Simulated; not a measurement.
The numbers below are computed, except where a source is named.
Effect of the nuclear size on neutral dubnium, [Rn] 5f14 6d3 7s2. Level of theory: Dirac Kohn-Sham, relativistic LDA (MacDonald-Vosko exchange, VWN5 correlation), spin-unpolarised, spherical densities, finite nucleus; open shells fill j = l - 1/2 first; Fermi nuclear charge, rms radius 5.96 fm (a radial shooting solver on a logarithmic mesh with Libxc functionals). The rms radius is varied about that value; shifts are against it.

rms radius (fm)  total energy shift (eV)  density at nucleus (e/bohr^3)  1s1/2 shift (meV)  2s1/2 shift (meV)  6s1/2 shift (meV)  6p1/2 shift (meV)  7s1/2 shift (meV)  6d3/2 shift (meV)  7p1/2 (empty) shift (meV)
5.0361                              -376                      2.097e+07            -138000             -26900               -106              -5.76              -7.91               5.05                       1.40
5.4354                              -215                      1.976e+07             -78800             -15400              -60.5              -3.31              -4.53               2.89                      0.803
5.9599                                 0                      1.839e+07              0.000              0.000              0.000              0.000              0.000              0.000                      0.000
6.1983                              99.2                      1.783e+07              36400               7090               27.9               1.54               2.09              -1.33                     -0.370
6.7406                               328                       1.67e+07             120000              23400               92.1               5.11               6.89              -4.40                      -1.22

Slopes of the eigenvalues against <r^2> in GHz/fm^2, as finite differences over the two radii next to the reference (eigenvalue slopes, not the field-shift constants of lines): 1s1/2 3140000, 2s1/2 612000, 6s1/2 2410, 6p1/2 132, 7s1/2 180, 6d3/2 -115, 7p1/2 (empty) -31.9.

Run times: 5 timed runs behind this took 0.26 to 0.27 s of wall time each (median 0.26 s), on one thread (processor not recorded).
